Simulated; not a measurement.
Al(NCS)3 (AlC₃S₃N₃). Charge 0, multiplicity 1. Geometry B3LYP-D4/def2-SVP, basis def2-TZVP.

```xyz
10

Al    0.0060    0.0007   -0.0022
N    -0.9444   -0.3923   -1.4336
C    -1.5958   -0.6509   -2.4105
S    -2.4493   -0.9922   -3.6900
N     0.4864   -1.2756    1.1145
C     0.8056   -2.1566    1.8679
S     1.2248   -3.3094    2.8565
N     0.4716    1.6706    0.3155
C     0.7895    2.8077    0.5428
S     1.2056    4.2981    0.8390
```

| run | HOMO (eV) | LUMO (eV) |
| --- | --- | --- |
| A | -6.53 | -3.09 |
| B | -6.79 | -2.89 |
| C | -10.18 | 0.62 |
| D | -7.65 | -2.38 |
| E | -6.47 | -2.98 |
| F | -7.27 | -2.74 |

HSE06 is defined as in plane-wave codes, on full-range PBE exchange.

Task: The runs used HF, HSE06, PBE, PBE0, r2SCAN, revPBE. Estimate which is which.

Result: A PBE (0 % exact exchange); B r2SCAN (0 % exact exchange); C HF (100 % exact exchange); D PBE0 (25 % exact exchange); E revPBE (0 % exact exchange); F HSE06 (range-separated). Exact exchange lowers occupied and raises empty levels; among semilocal functionals meta-GGAs tend to open the gap a little, and such runs are hard to tell apart. The gap grows from 3.44 eV (PBE) to 10.80 eV (HF).

Run times: 6 timed runs behind this (inputs of 10 atoms) took 2 to 4.2 s of wall time each (median 2.9 s), on one NVIDIA H100 GPU, with 2 threads of AMD EPYC 7R13. The hosts and some GPUs were shared, so the times are rough. The program was a development build.
